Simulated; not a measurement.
```yaml
crystal:
  periodic: [false, false, false]
  atoms:
    - {symbol: Si, position_ang: [0.005355, -2.208750, 0.004415]}
    - {symbol: Si, position_ang: [-0.002538, -0.005122, -2.209186]}
    - {symbol: Si, position_ang: [-2.209511, -0.004612, 0.001294]}
    - {symbol: Si, position_ang: [0.001550, 0.004409, 2.209086]}
    - {symbol: Si, position_ang: [-0.004314, 2.208832, -0.003021]}
    - {symbol: Si, position_ang: [2.208667, 0.005307, -0.002629]}
    - {symbol: C, position_ang: [-1.083511, -1.089468, -1.081134]}
    - {symbol: C, position_ang: [1.087919, -1.079257, 1.085739]}
    - {symbol: C, position_ang: [1.080086, 1.084743, -1.088191]}
    - {symbol: C, position_ang: [-1.086716, 1.083935, 1.083339]}
    - {symbol: H, position_ang: [0.871418, -3.092686, -0.859314]}
    - {symbol: H, position_ang: [-0.854979, -3.095687, 0.870793]}
    - {symbol: H, position_ang: [0.863430, -0.869588, -3.092497]}
    - {symbol: H, position_ang: [-0.869134, 0.854237, -3.096849]}
    - {symbol: H, position_ang: [-3.094013, -0.868088, 0.867006]}
    - {symbol: H, position_ang: [-3.096187, 0.856463, -0.864670]}
    - {symbol: H, position_ang: [-0.859200, -0.860424, 3.097139]}
    - {symbol: H, position_ang: [0.863945, 0.872821, 3.092012]}
    - {symbol: H, position_ang: [-0.869410, 3.094670, -0.865687]}
    - {symbol: H, position_ang: [0.860900, 3.093954, 0.860371]}
    - {symbol: H, position_ang: [3.094815, -0.859045, -0.865753]}
    - {symbol: H, position_ang: [3.093398, 0.873667, 0.857932]}
    - {symbol: H, position_ang: [-1.725123, -1.735507, -1.721678]}
    - {symbol: H, position_ang: [1.732861, -1.719281, 1.728979]}
    - {symbol: H, position_ang: [1.720536, 1.727871, -1.732816]}
    - {symbol: H, position_ang: [-1.730255, 1.726606, 1.725331]}
basis:
  gaussian: {orbitals: def2-TZVP}
magnetization: {spin_polarized: true, initial_magnetization: 2}
hamiltonian: {xc: pbe0, dispersion: d4}
scf: {omitted_lower_state_checks: [starts]}
output: {orbitals: {seedname: orbitals}}
```

```sh
$ dft run in.yaml --threads 4 --pin off --events-out ev --progress --plain --max-ram 6963MiB
```

Q: Does this run fit into the memory that it is given?

A: No. It has 442 basis functions, and the program plans for 7.15 GiB where 6.79 GiB are given.

Timing: the PBE0-D4/def2-TZVP single point behind this (26 atoms in its input) lasted 13 s of wall time on 4 threads of Arm Neoverse V1. The host was shared with other jobs. The program was a development build.
